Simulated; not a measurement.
Reactions of `COB(N)N`.

Calculated with an electronic-structure code (gas phase, PBE0-D4/def2-TZVP geometries, no zero-point term in ΔE). CCSD(T)/CBS is the MP2 limit (def2-TZVPP, def2-QZVPP) plus CCSD(T) − MP2 in def2-TZVPP, frozen cores. This one scheme is used for every species, atoms too. DFT in def2-TZVPP. Open shells (•) are unrestricted, without spin–orbit coupling. Spin–orbit coupling would lower the free atoms: a little for B, C, O. Bonds to Br, Ga are less sure, by a few kJ/mol each and by 10 to 20 or more in all where they break to atoms, as the def2 sets lack core-valence functions. Scalar relativity is left out up to krypton. Each species was taken in one conformer, which may not be the lowest.

```json
{"reaction": "`COB(N)N` + HCl → `NB(N)Cl` + CH₃OH", "PBE0-D4 (kJ/mol)": "12", "ωB97M-V (kJ/mol)": "16", "MP2/CBS(def2) (kJ/mol)": "12", "PBE-D4 (kJ/mol)": "10"}
{"reaction": "`COB(N)N` + `O[SiH3]` → `COB(N)O[SiH3]` + NH₃", "PBE0-D4 (kJ/mol)": "-40", "ωB97M-V (kJ/mol)": "-42", "MP2/CBS(def2) (kJ/mol)": "-41", "PBE-D4 (kJ/mol)": "-39"}
{"reaction": "`COB(N)N` → B• + C• + 7 H• + 2 N• + O•", "PBE0-D4 (kJ/mol)": "4741", "ωB97M-V (kJ/mol)": "4759", "MP2/CBS(def2) (kJ/mol)": "4806", "PBE-D4 (kJ/mol)": "4842"}
{"reaction": "`COB(N)N` + HBr → `COB(N)Br` + NH₃", "PBE0-D4 (kJ/mol)": "-8", "ωB97M-V (kJ/mol)": "-6", "MP2/CBS(def2) (kJ/mol)": "-16", "PBE-D4 (kJ/mol)": "-10"}
{"reaction": "`COB(N)N` + H₂S → `NB(N)S` + CH₃OH", "PBE0-D4 (kJ/mol)": "47", "ωB97M-V (kJ/mol)": "55", "MP2/CBS(def2) (kJ/mol)": "48", "PBE-D4 (kJ/mol)": "44"}
{"reaction": "`COB(N)N` + CH₃OH → `COB(N)OC` + NH₃", "PBE0-D4 (kJ/mol)": "-36", "ωB97M-V (kJ/mol)": "-39", "MP2/CBS(def2) (kJ/mol)": "-38", "PBE-D4 (kJ/mol)": "-36"}
{"reaction": "`COB(N)N` + NH₃ → `NB(N)N` + CH₃OH", "PBE0-D4 (kJ/mol)": "37", "ωB97M-V (kJ/mol)": "40", "MP2/CBS(def2) (kJ/mol)": "38", "PBE-D4 (kJ/mol)": "38"}
{"reaction": "`COB(N)N` + `O[SiH3]` → `NB(N)O[SiH3]` + CH₃OH", "PBE0-D4 (kJ/mol)": "-7", "ωB97M-V (kJ/mol)": "-5", "MP2/CBS(def2) (kJ/mol)": "-5", "PBE-D4 (kJ/mol)": "-5"}
{"reaction": "`COB(N)N` + `[CH3][GaH][NH2]` → `C[NH][GaH][CH3]` + `NB(N)O`", "PBE0-D4 (kJ/mol)": "-12", "ωB97M-V (kJ/mol)": "-9", "MP2/CBS(def2) (kJ/mol)": "-14", "PBE-D4 (kJ/mol)": "-13"}
{"reaction": "`COB(N)N` + HBr → `NB(N)Br` + CH₃OH", "PBE0-D4 (kJ/mol)": "19", "ωB97M-V (kJ/mol)": "24", "MP2/CBS(def2) (kJ/mol)": "15", "PBE-D4 (kJ/mol)": "17"}
```

Q: Give the CCSD(T)/CBS values in the same order. (Estimate.)

A: the program gave: 17, -43, 4724, -10, 52, -40, 40, -6, -12, 21 kJ/mol.

Largest T1 diagnostic: 0.014, for B•.

Wall-clock times of runs on species here (2 to 14 atoms): PBE-D4/def2-TZVPP single point (18 runs), 0.2 to 5.5 s each on 2 to 8 threads, plus one NVIDIA H100 GPU for one of the runs; wB97M-V/def2-TZVPP single point (18 runs), 0.7 to 15 s each on 2 to 8 threads, plus one NVIDIA H100 GPU for one of the runs; CCSD(T)/def2-TZVPP single point (18 runs), 0.25 s to 4.2 min each on 2 to 8 threads, plus one NVIDIA H100 GPU for 4 of the runs; PBE0-D4/def2-TZVP vibrational analysis (15 runs), 1.5 s to 3.2 min each on 2 to 8 threads. They ran on various AMD EPYC and Arm Neoverse processors (where recorded). Some hosts and some GPUs were shared with other jobs. The program was a development build.
